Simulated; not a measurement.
Species: U I. Configuration: [Rn] 5f3.25 6d0.75 7s2 (fractional occupations, a model configuration).

Method: Dirac Kohn-Sham, PBE, spin-unpolarised, spherical densities, finite nucleus; open shells are shared between the two j in proportion to 2j + 1; Fermi nuclear charge, rms radius 5.8571 fm; computed with a radial shooting solver on a logarithmic mesh with Libxc functionals.

Energy parts (eV):
| part | energy |
|---|---|
| total | -763683.81 |
| kinetic | 933782.04 |
| electron-nucleus | -1969491.24 |
| Hartree | 285044.06 |
| exchange-correlation | -13018.67 |

Orbitals (lengths in bohr, moments of r in powers of bohr; <r^-3> diverges for s and p1/2; r(90%) holds 90 % of the orbital's charge):
1s1/2: occ. 2; eigenvalue (eV) -115644.6; r(90%) 0.0253; <1/r> 122.4; <r^4> 1.964e-07
2s1/2: occ. 2; eigenvalue (eV) -21599.04; r(90%) 0.0895; <1/r> 30.96; <r^4> 0.00002664
2p1/2: occ. 2; eigenvalue (eV) -20849.89; r(90%) 0.0775; <1/r> 30.95; <r^4> 0.00001520
2p3/2: occ. 4; eigenvalue (eV) -17023.21; r(90%) 0.0910; <r^-3> 35330; <1/r> 22.79; <r^4> 0.00002871
3s1/2: occ. 2; eigenvalue (eV) -5451.489; r(90%) 0.217; <1/r> 11.27; <r^4> 0.0009473
3p1/2: occ. 2; eigenvalue (eV) -5105.739; r(90%) 0.209; <1/r> 11.19; <r^4> 0.0008020
3p3/2: occ. 4; eigenvalue (eV) -4224.114; r(90%) 0.235; <r^-3> 8763; <1/r> 9.030; <r^4> 0.001275
3d3/2: occ. 4; eigenvalue (eV) -3668.084; r(90%) 0.210; <r^-3> 1559; <1/r> 8.934; <r^4> 0.0008071
3d5/2: occ. 6; eigenvalue (eV) -3489.140; r(90%) 0.217; <r^-3> 1200; <1/r> 8.498; <r^4> 0.0009216
4s1/2: occ. 2; eigenvalue (eV) -1388.024; r(90%) 0.459; <1/r> 4.831; <r^4> 0.01924
4p1/2: occ. 2; eigenvalue (eV) -1231.243; r(90%) 0.462; <1/r> 4.724; <r^4> 0.01957
4p3/2: occ. 4; eigenvalue (eV) -1001.429; r(90%) 0.513; <r^-3> 2310; <1/r> 3.983; <r^4> 0.02984
4d3/2: occ. 4; eigenvalue (eV) -749.4607; r(90%) 0.521; <r^-3> 385.4; <1/r> 3.802; <r^4> 0.03136
4d5/2: occ. 6; eigenvalue (eV) -707.1755; r(90%) 0.536; <r^-3> 288.7; <1/r> 3.650; <r^4> 0.03525
4f5/2: occ. 6; eigenvalue (eV) -376.1270; r(90%) 0.546; <r^-3> 71.15; <1/r> 3.382; <r^4> 0.03777
4f7/2: occ. 8; eigenvalue (eV) -365.1129; r(90%) 0.554; <r^-3> 66.59; <1/r> 3.325; <r^4> 0.03998
5s1/2: occ. 2; eigenvalue (eV) -307.2568; r(90%) 0.943; <1/r> 2.141; <r^4> 0.3497
5p1/2: occ. 2; eigenvalue (eV) -246.2890; r(90%) 0.990; <1/r> 2.031; <r^4> 0.4206
5p3/2: occ. 4; eigenvalue (eV) -192.0096; r(90%) 1.10; <r^-3> 543.5; <1/r> 1.756; <r^4> 0.6475
5d3/2: occ. 4; eigenvalue (eV) -102.3355; r(90%) 1.26; <r^-3> 74.67; <1/r> 1.533; <r^4> 1.113
5d5/2: occ. 6; eigenvalue (eV) -94.2904; r(90%) 1.31; <r^-3> 55.14; <1/r> 1.475; <r^4> 1.268
5f5/2: occ. 1.39286; eigenvalue (eV) -3.0197; r(90%) 2.49; <r^-3> 5.574; <1/r> 0.9087; <r^4> 23.11
5f7/2: occ. 1.85714; eigenvalue (eV) -2.2121; r(90%) 2.62; <r^-3> 5.007; <1/r> 0.8785; <r^4> 30.51
6s1/2: occ. 2; eigenvalue (eV) -46.8508; r(90%) 2.10; <1/r> 0.9002; <r^4> 8.598
6p1/2: occ. 2; eigenvalue (eV) -29.3305; r(90%) 2.39; <1/r> 0.7947; <r^4> 14.27
6p3/2: occ. 4; eigenvalue (eV) -20.5776; r(90%) 2.76; <r^-3> 83.54; <1/r> 0.6785; <r^4> 25.30
6d3/2: occ. 0.3; eigenvalue (eV) -2.4377; r(90%) 5.15; <r^-3> 4.560; <1/r> 0.4044; <r^4> 319.9
6d5/2: occ. 0.45; eigenvalue (eV) -1.9733; r(90%) 5.57; <r^-3> 3.052; <1/r> 0.3765; <r^4> 439.8
7s1/2: occ. 2; eigenvalue (eV) -4.1365; r(90%) 6.03; <1/r> 0.3050; <r^4> 570.4

The highest occupied level is 6d5/2 at -1.973 eV. The electron density at the nucleus is 6.135e+06 e/bohr^3.

Time and hardware: the run behind this took 0.28 s on one thread of Intel Xeon Platinum 8488C. The host was shared with other jobs.
